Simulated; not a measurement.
Values are calculated unless marked as measured or tabulated.
Species: Po IX. Configuration: [Xe] 4f14 5d8. Level of theory: scalar-relativistic Kohn-Sham, PBEsol, spin-polarised, spherical densities, finite nucleus; open shells are filled with parallel spins first (spin-orbit coupling, left out, can overturn this in heavy ions); Fermi nuclear charge, rms radius 5.5628 fm (a radial shooting solver on a logarithmic mesh with Libxc functionals).

Unscreened Slater integrals over Kohn-Sham orbitals (cm^-1). They are taken over the spin-up orbitals.

\begin{tabular}{lr}
integral & value \\ \hline
F0(5d,5d) & 181740 \\
F2(5d,5d) & 97169 \\
F4(5d,5d) & 66028 \\
F0(5d,5p) & 197000 \\
F2(5d,5p) & 102780 \\
G1(5d,5p) & 127020 \\
G3(5d,5p) & 79988 \\
F0(5d,5s) & 205030 \\
G2(5d,5s) & 88039 \\
F0(5p,5p) & 218240 \\
F2(5p,5p) & 118300 \\
F0(5p,5s) & 230290 \\
G1(5p,5s) & 154210 \\
F0(5s,5s) & 245470 \\
\end{tabular}

Derived for the open shells (J is the average intra-shell exchange parameter used in DFT+U). 5d: Racah B = F2/49 - 5 F4/441 = 1234 cm^-1, C = 35 F4/441 = 5240 cm^-1, C/B = 4.25, F4/F2 = 0.680, J = (F2 + F4)/14 = 11660 cm^-1.

The run behind this took 0.29 s on one thread (processor not recorded).
